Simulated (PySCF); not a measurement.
Bonds: Ru1-Cl2 2.405 Å, Ru1-Cl3 2.405 Å, Ru1-C4 1.957 Å, Ru1-C6 1.958 Å, Ru1-C8 1.957 Å, Ru1-C10 1.958 Å, C4-O5 1.130 Å, C6-O7 1.130 Å, C8-O9 1.130 Å, C10-O11 1.130 Å.

Geometry: PBE0-D3(BJ)/def2-SVP; GIAO absolute shieldings from PySCF, gas phase, scalar relativity only through the core potential, averaged over equivalent atoms.

At wB97X-D/pcSseg-1 (def2-TZVP on Ru) (224 basis functions, 100 s wall time on 1 thread of an Intel Xeon, shared host):
```csv
atoms,σ (ppm)
Cl2/Cl3,1510.0
C4/C6/C8/C10,-27.3
O5/O7/O9/O11,-91.6
```

Estimate the result of repeating the calculation with PBE0/pcSseg-1 (def2-TZVP on Ru).

## Answers


| atoms | σ at PBE0/pcSseg-1 (def2-TZVP on Ru) | change |
| --- | --- | --- |
| Cl2/Cl3 | 1463.1 | -46.9 |
| C4/C6/C8/C10 | -24.4 | +2.9 |
| O5/O7/O9/O11 | -87.3 | +4.3 |

The largest change is at Cl2/Cl3 (chlorine bonded to Ru). Cost: 224 basis functions, 120 s wall time on 1 thread of an Intel Xeon, shared host.

Ru is described by an effective core potential, so it has no shielding of its own here; spin–orbit effects on the atoms bonded to it, which can be large, are absent, and the values of these neighbours are rough.
